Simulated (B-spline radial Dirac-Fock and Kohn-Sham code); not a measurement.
**What relativity does to the binding energies of At⁶⁴⁺**

System: astatine as At⁶⁴⁺ in the configuration [Ar] 3d3.

Both columns are ΔSCF binding energies of the configuration average from a radial B-spline solver: non-relativistic Hartree-Fock with a point nucleus, and Dirac-Fock with a finite nucleus and the Coulomb interaction alone, averaged over the two j levels with weights 2j+1.

```
shell  Hartree-Fock (eV)  Dirac-Fock (eV)  shift (eV)  shift (%)
   1s            90483.7         101186.4   +10702.74     +11.83
   2s            19306.1          22319.3    +3013.25     +15.61
   2p            18800.1          19889.7    +1089.61      +5.80
   3s             7650.7           8543.8     +893.13     +11.67
   3p             7426.9           7814.9     +388.01      +5.22
   3d             7105.7           7154.6      +48.83      +0.69
```

Relativity binds 1s, 2s, 2p, 3s, 3p, 3d more strongly, among those listed most of all 2s in relative terms.

Values without a named source are computed, but for edge energies of neutral atoms, which are taken from tables.
